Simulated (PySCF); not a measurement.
(methylsilylamino)silylmethane (C₂H₁₁NSi₂), SMILES C[SiH2]N[SiH2]C.

Geometry: PBE0-D3(BJ)/def2-SVP. The values are those of a single conformer.

Two levels are set side by side: TDA-PBE/def2-SVPD (PySCF) and TDA-M06-2X/def2-SVPD (PySCF). Vertical, same geometry. The lowest singlet is HOMO→LUMO 99 % with PBE and HOMO→LUMO 77 %, HOMO→LUMO+2 17 % with the other functional; states are paired by order. Differences are taken from unrounded values.

```tsv
quantity	TDA-PBE
lowest singlet excitation (eV)	5.51
lowest triplet excitation (TDA) (eV)	5.25
first bright state (f over 0.05) (eV)	6.16
its oscillator strength	0.11
```

**Question.** These are the TDA-PBE values. What does TDA-M06-2X give? (An estimate is asked for; the answer gives what the named calculation found.)

**Answer.** 
| quantity | TDA-M06-2X | TDA-PBE minus TDA-M06-2X |
|---|---|---|
| lowest singlet excitation (eV) | 6.36 | -0.84 |
| lowest triplet excitation (TDA) (eV) | 6.08 | -0.84 |
| first bright state (f over 0.05) (eV) | 7.40 | -1.24 |
| its oscillator strength | 0.13 | -0.02 |

A lower first singlet is the usual sign of a functional without exact exchange. Differences between two approximate levels are no errors against the true value.

Rough cost on one machine, each run with all the roots and properties that it gave: TDA-M06-2X against TDA-PBE about 10 times.
